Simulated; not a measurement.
Two isomers of C2H7AlSn: A = `C=[C]([AlH2])[SnH3]`, B = `[CH3][Al]1[CH2][SnH2]1`.

Computed with an electronic-structure code on PBE0-D4/def2-TZVP structures; ΔE is electronic, products minus reactants. CCSD(T)/CBS is the MP2 limit (def2-TZVPP, def2-QZVPP) plus CCSD(T) − MP2 in def2-TZVPP, frozen cores. Functionals use def2-TZVPP. def2 core potentials past Kr. For Sn outer-core shells are correlated without core-valence functions, which leaves a few kJ/mol of doubt a bond.

**Question.** Which isomer does CCSD(T)/CBS put lower? Give the gap. (Estimate.)

**Answer.** The calculation gave: B, by 69.8 kJ/mol.

**Question.** Give E(B) − E(A) in kJ/mol with r2SCAN-D4, PBE-D4, CCSD(T)/def2-TZVPP, ωB97M-V, PBE0-D4, HF/def2-TZVPP, MP2/def2-TZVPP. (Best estimate.)

**Answer.** The program gave: r2SCAN-D4 -87.1, PBE-D4 -91.3, CCSD(T)/def2-TZVPP -59.6, ωB97M-V -66.9, PBE0-D4 -88.1, HF/def2-TZVPP -20.7, MP2/def2-TZVPP -71.7. None reverses the order clearly.

Largest T1 diagnostic: 0.013.

From PBE to PBE0 (25 % exact exchange), in def2-TZVPP and without D4, E(B) − E(A) moves by +3.7 kJ/mol. The D4 term adds +5.9 kJ/mol with B3LYP and +3.1 kJ/mol with PBE0; it sums over pairs of atoms, weighted by their polarisabilities, and B3LYP, whose exchange is more repulsive, gets the larger term.

B3LYP here is the variant with VWN-RPA as its local correlation; programs differ in this.

Wall times of runs on species here (11 atoms): PBE-D4/def2-TZVPP single point (2 runs), 1.4 to 1.9 s each; B97M-V/def2-TZVPP single point, 4.2 s; MP2/def2-QZVPP single point (2 runs), 12 to 16 s each; PBE0-D4/def2-TZVP vibrational analysis, 80 s. They ran on 4 threads of Intel Xeon 6975P-C or Intel Xeon Platinum 8488C. The hosts were shared, and the program was a development build.
